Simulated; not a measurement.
Two structures, one formula

Two relaxed structures of C₂H₅BO, closed shell (PBE0-D4/def2-TZVP; forces vanish, vibrations not checked).

A:

```xyz
9
angstrom
B 0.6549 0.0484 -0.4896
C -0.2586 0.8867 -1.2654
C -0.0425 -0.4456 0.7448
O 0.4971 -1.2238 1.6580
H -0.0155 1.3753 -2.2067
H -1.2794 1.0835 -0.9394
H 1.7881 -0.2328 -0.7501
H -1.0809 -0.1654 0.9472
H -0.1209 -1.4249 2.3705
```

B:

```csv
atom,x (Å),y (Å),z (Å)
B1,0.1227,0.9481,-1.6591
C2,0.5983,-0.9695,1.4404
C3,-0.5003,-1.0111,1.9173
O4,-0.9350,0.7108,-0.8674
H5,1.2166,0.5391,-1.3613
H6,-0.0648,1.5755,-2.6616
H7,-0.7099,0.1994,-0.0769
H8,-1.4739,-1.0534,2.3489
H9,1.5751,-0.9313,1.0153
```

Program: an electronic-structure code. Basis: def2-TZVPP. Cores are frozen in the correlated methods. B3LYP uses VWN-RPA correlation.

Question: Which structure is lower at CCSD(T), and by how much? (Judge from chemistry; the value comes from the calculation.)

Answer: Computed: B, by 0.856 eV (electronic energy, against the other). By their contacts, A is C₂H₅BO ([CH2][BH][CH][OH]) and B is a complex of BH₃O ([BH2][OH]) + C₂H₂ (C#C).

All methods give the same order:

```csv
method,E(B) − E(A) (eV)
PBE-D4,-0.303
r2SCAN-D4,-0.451
PBE0-D4,-0.470
B3LYP-D4,-0.690
wB97M-V,-0.870
HF,-1.384
MP2,-1.000
CCSD,-1.014
CCSD(T),-0.856
```

No T1 diagnostic of these runs exceeds 0.020. The restricted Hartree–Fock reference is unstable towards an unrestricted one at one or more of these structures. A large double-excitation amplitude points to some diradical character; no triplet was computed.

Labels in which every atom is bracketed show which atoms are joined, not bond orders.

For scale, one of the runs: CCSD(T)/def2-TZVPP, 194 basis functions, launched by `dft run in.yaml --threads 2 --pin off --events-out ev --progress --plain --max-ram 4352MiB`. Time: 61 s of wall clock on 2 CPU threads of an Arm Neoverse V1; the host was shared. Peak host memory: 2.3 GiB.
